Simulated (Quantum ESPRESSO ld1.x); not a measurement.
Values are calculated unless marked as measured or tabulated.
Fm LX, 41 electrons, occupied as [Kr] 4d5.

Level of theory: Dirac Kohn-Sham, PBEsol, spin-unpolarised, spherical densities, point nucleus; open shells are shared between the two j in proportion to 2j + 1 (ld1.x of Quantum ESPRESSO 7.5).

Energy parts (hartree):
part                     energy
total                 -32161.73
kinetic                42483.96
electron-nucleus      -80198.52
Hartree                 5966.80
exchange-correlation    -413.97

Orbitals (lengths in bohr, moments of r in powers of bohr; r(max) is where P^2 peaks):
orbital  occ.  eigenvalue (hartree)       <r^4>  <1/r>  r(max)
1s1/2       2              -5360.64   1.231e-07  144.9  0.0069
2s1/2       2              -1133.20  0.00001592  37.37   0.042
2p1/2       2              -1099.20   8.872e-06  37.16   0.030
2p3/2       4              -883.896  0.00001958  25.13   0.040
3s1/2       2              -380.679   0.0005412  13.57   0.119
3p1/2       2              -365.749   0.0004504  13.42   0.110
3p3/2       4              -313.748   0.0007809  10.24   0.129
3d3/2       4              -291.797   0.0004760  10.11   0.099
3d5/2       6              -281.737   0.0005526  9.533   0.104
4s1/2       2              -175.836    0.008061  6.327   0.255
4p1/2       2              -169.131    0.007728  6.227   0.251
4p3/2       4              -151.904     0.01167  5.120   0.281
4d3/2       2              -142.093     0.01025  4.995   0.264
4d5/2       3              -138.733     0.01135  4.790   0.272

The highest occupied level is 4d5/2 at -3775.1 eV. The density falls to 0.001 e/bohr^3 at r = 0.77 bohr. For comparison, the ionisation energy in NIST's Atomic Spectra Database is 3810 eV (theoretical). In exact Kohn-Sham theory the highest level is minus the ionisation energy, but local and semilocal functionals leave it too shallow, through self-interaction and a potential that decays too fast; potentials with the right tail come closer. Summed over all electrons, <r^2> = 1.454 bohr^2, which gives a Langevin (diamagnetic) susceptibility term of -1.15 x 10^-6 cm^3/mol.

Beside tabulated values, note that spin-unpolarised runs miss the spin-polarisation part of the exchange energy of open shells.

The calculation behind this took 0.72 s of wall time on one thread (processor not recorded).
